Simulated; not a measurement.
Results of a calculation; reference values are marked as such.
Correlation energies from several functionals, in hartree. Species: Yb [Xe] 4f14 6s2; N [He] 2s2 2p3; Dy48+ [Ar]; Gd3+ [Xe] 4f7. Code: a radial shooting solver on a logarithmic mesh with Libxc functionals. Model: non-relativistic Kohn-Sham, LDA (Slater exchange, Perdew-Wang correlation), spin-polarised, spherical densities, point nucleus. Every spin shell is full or empty, so the densities are truly spherical. Functionals are evaluated on that one density, not self-consistently.

functional,Yb,N,Dy48+,Gd3+
PW92,-7.1099,-0.42562,-2.2813,-6.1720
PZ,-7.1135,-0.42004,-2.2888,-6.1647
Chachiyo,-7.0279,-0.41197,-2.2668,-6.0900
PW91,-4.4341,-0.19622,-1.0617,-3.7945
TPSS,-4.1267,-0.18282,-0.90016,-3.5197
SCAN,-4.1985,-0.18028,-0.90009,-3.5461
r2SCAN,-4.2172,-0.18133,-0.90828,-3.5630
Tao-Mo,-4.0275,-0.15162,-0.84526,-3.4241

Time and hardware: 4 timed runs behind this needed 0.09 to 0.27 s of wall time each, on one thread (processor not recorded).
